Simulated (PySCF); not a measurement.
**Working out the excitation energy of N**

N [He] 2s2 2p3 (4S) → N [He] 2s1 2p4 (4P). Computed with PySCF 2.14 in aug-cc-pwCVTZ, with no relativity, point nucleus. Frozen: 1s2. Energies in hartree (1 hartree = 27.21139 eV):

| part | N (lower) | N (upper) |
| --- | --- | --- |
| UHF | -54.401212 | -54.001136 |
| CCSD correlation | -0.115792 | -0.115826 |
| (T) | -0.002702 | -0.005017 |

Question: What does Hartree-Fock give?

Answer: (-54.001136) − (-54.401212) = 0.400076 hartree = 10.887 eV.

Question: What do CCSD and CCSD(T) give?

Answer: The CCSD correlation energies differ by -0.000034 hartree = -0.001 eV and the triples by -0.002315 hartree = -0.063 eV, so CCSD gives 10.886 eV and CCSD(T) 10.823 eV.

Measured between the centres of the two terms (NIST): 10.927 eV, so CCSD(T) (valence) is off by -0.104 eV.

What remains against the reference includes basis incompleteness, the frozen core and higher excitations.
